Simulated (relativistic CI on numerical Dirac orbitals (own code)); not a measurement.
## Line list: Forbidden lines, Md XIX

Computed by Dirac-Coulomb-Breit CI, separate exchange-only KLI orbitals for each configuration, QED by a radiative potential, unscaled Slater integrals (own radial code, finite nucleus).

Configuration list (outside the closed core [Xe] 4f14): 5d10 5f3 6s2, 5d10 5f2 6s2 6p, 5d10 5f5, 5d10 5f4 6s, 5d10 5f3 6s 6p, 5d10 5f2 6s 6p2, 5d10 5f4 6p, 5d10 5f3 6s 6d, 5d10 5f2 6s2 5g, 5d10 5f 6s2 6p 6d, 5d10 5f2 6s2 6d, 5d9 5f4 6s2, 5d10 5f3 6s 6f, 5d10 5f4 6d, 5d10 5f 6s2 6p 7s, 5d10 5f 6s2 5g 6p, 5d10 5f2 6s2 7s, 5d10 5f4 7s, 5d10 5f2 6s2 6f, 5d10 5f2 6s2 7p, 5d10 5f 6s2 6p 6g, 5d10 5f2 6s2 8s, 5d10 5f 6s2 6f 7s, 5d10 5f 6s2 6p2, 5d10 6s2 6p3, 5d10 5f 6s 6p3, 5d10 5f 6s 6p2 6d, 5d10 6s2 5g 6p2, 5d10 6s2 6p2 6d, 5d10 5f 6s2 6d2, 5d10 6s2 6p 6d2, 5d10 5f 6s 6p 6d2, 5d10 5f 6s 6d3, 5d10 6s2 5g 6d2, 5d10 6s2 6d3, 5d10 5f 6s2 7s2, 5d10 6s2 6p 7s2, 5d10 5f 6s 6p 7s2, 5d10 5f 6s 6d 7s2, 5d10 6s2 5g 7s2, 5d10 6s2 6d 7s2. Double excitations out of closed p, d and f shells are left out; levels of such configurations are missing from the list, as are those of other unlisted configurations, and high levels can miss mixing partners.

```
λ vac (Å)                       Lower                       Upper  Type   A (s⁻¹)  log gf
   2087.2   5d10 5f3 6s2 4I°_11/2 [3]  5d10 5f3 6s2 2H°_11/2 [25]    M1  6.12e+01   -6.32
   2280.2   5d10 5f3 6s2 4I°_11/2 [3]   5d10 5f3 6s2 4G°_9/2 [20]    M1  6.49e+01   -6.30
   2552.7    5d10 5f3 6s2 4F°_3/2 [2]   5d10 5f3 6s2 2D°_5/2 [16]    M1  1.10e+02   -6.19
   2833.4    5d10 5f3 6s2 2G°_9/2 [5]  5d10 5f3 6s2 2H°_11/2 [25]    M1  1.61e+02   -5.63
   2873.4   5d10 5f3 6s2 4I°_11/2 [3]  5d10 5f3 6s2 2K°_13/2 [14]    M1  4.68e+02   -5.09
   2977.5    5d10 5f3 6s2 4I°_9/2 [1]    5d10 5f3 6s2 2G°_9/2 [5]    M1  2.55e+02   -5.47
   3186.8   5d10 5f3 6s2 4I°_13/2 [6]  5d10 5f3 6s2 2L°_15/2 [21]    M1  1.85e+02   -5.35
   3201.2    5d10 5f3 6s2 2G°_9/2 [5]   5d10 5f3 6s2 4G°_9/2 [20]    M1  2.05e+02   -5.50
   3223.1   5d10 5f3 6s2 4G°_7/2 [11]   5d10 5f3 6s2 2H°_9/2 [30]    M1  1.95e+02   -5.52
   3345.4    5d10 5f3 6s2 4S°_3/2 [7]   5d10 5f3 6s2 2D°_3/2 [23]    M1  3.68e+02   -5.61
   4111.5    5d10 5f3 6s2 4F°_5/2 [8]   5d10 5f3 6s2 2G°_7/2 [19]    M1  1.62e+02   -5.48
   4127.3    5d10 5f3 6s2 2G°_9/2 [5]   5d10 5f3 6s2 4F°_9/2 [18]    M1  1.21e+02   -5.51
   4225.2  5d10 5f3 6s2 2H°_11/2 [13]  5d10 5f3 6s2 4G°_11/2 [28]    M1  1.21e+02   -5.41
   4229.7    5d10 5f3 6s2 2G°_7/2 [9]   5d10 5f3 6s2 4G°_9/2 [20]    M1  9.52e+01   -5.59
   4737.0    5d10 5f3 6s2 4F°_3/2 [2]    5d10 5f3 6s2 4F°_5/2 [8]    M1  1.54e+02   -5.51
   4769.1    5d10 5f3 6s2 4I°_9/2 [1]   5d10 5f3 6s2 4I°_11/2 [3]    M1  3.16e+02   -4.89
   4993.4  5d10 5f3 6s2 4I°_15/2 [10]  5d10 5f3 6s2 2L°_15/2 [21]    M1  1.10e+02   -5.18
   5099.3    5d10 5f3 6s2 4F°_3/2 [2]    5d10 5f3 6s2 4S°_3/2 [7]    M1  1.34e+02   -5.68
   5685.5    5d10 5f3 6s2 4G°_5/2 [4]   5d10 5f3 6s2 4G°_7/2 [11]    M1  1.71e+02   -5.18
   6851.5   5d10 5f3 6s2 4I°_11/2 [3]   5d10 5f3 6s2 4I°_13/2 [6]    M1  1.04e+02   -4.99
```

Terms are leading LS components. Brackets give the number of a level in order of energy, since labels repeat. The list gives strong lines, with weight on those to low levels, among the lowest 400 of 9225 levels, so that lines to higher ones, which can be the strongest, are missing. Levels whose partners in the same complex of configurations lie outside the list can be far off, and so can their lines. Rates are taken at the computed energies, electric ones in the length gauge.

At this charge transitions that keep the count of f electrons are usually good to a few per cent. Terms inside the open d or f shell come out 10 to 20 % too wide with unscaled integrals. Levels that differ in their count of f electrons can be misplaced by several ten thousand cm⁻¹, since the correlation energy of f electrons is missing or only estimated; rates across such gaps can be off by orders of magnitude.

LS names give the leading component of a level, which can be under half, so a name can repeat, a term be missing and a line seem to break the LS rules.

The run behind this took 13 s on one thread of Arm Neoverse V1. The host was shared with other jobs, which can slow a run.
